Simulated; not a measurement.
Program: an electronic-structure code. Geometries: PBE0-D4/def2-TZVP. ΔE: electronic, gas phase. CCSD(T)/CBS is the MP2 limit (def2-TZVPP, def2-QZVPP) plus CCSD(T) − MP2 in def2-TZVPP, frozen cores. This one scheme is used for every species. DFT in def2-TZVPP. For Br outer-core shells are correlated without core-valence functions, which leaves a few kJ/mol of doubt a bond. Scalar relativity is left out up to krypton. Each species was taken in one conformer, which may not be the lowest.

Consider the hydrogenolysis of a C–Br bond: `C=C(Br)N[SiH3]` + H₂ → `C=CN[SiH3]` + HBr.

CCSD(T)/CBS gives -0.69 eV.

Another level gave -0.65 eV. Which?
A. CCSD/def2-TZVPP
B. PBE-D4/def2-TZVPP
C. r2SCAN-D4/def2-TZVPP
D. CCSD(T)/def2-TZVPP

C. r2SCAN-D4 -0.65, CCSD(T)/def2-TZVPP -0.71, CCSD/def2-TZVPP -0.79, PBE-D4 -0.61 eV.

Largest T1 diagnostic among the species: 0.012.

The D4 term adds +0.13 eV with B3LYP and +0.07 eV with PBE0; it sums over pairs of atoms, weighted by their polarisabilities, and B3LYP, whose exchange is more repulsive, gets the larger term. From PBE to PBE0 (25 % exact exchange), in def2-TZVPP and without D4, ΔE moves by −0.07 eV. In def2-TZVPP, CCSD(T) changes the Hartree–Fock value by +0.35 eV (the triples alone add +0.08 eV) and MP2 changes it by +0.47 eV.

B3LYP here is the variant with VWN-RPA as its local correlation; programs differ in this.

CCSD(T)/CBS has its own doubt, a few kJ/mol and more with outer-core shells, so smaller differences from it don't rank the levels.

Wall-clock times of runs on species here (2 to 11 atoms): PBE-D4/def2-TZVPP single point (4 runs), 0.1 to 3.4 s each on 2 to 4 threads; MP2/def2-QZVPP single point, 38 s on 4 threads. They ran on AMD EPYC 7R13 or Arm Neoverse V1 (where recorded). Some hosts were shared, so the times are rough. The program was a development build.
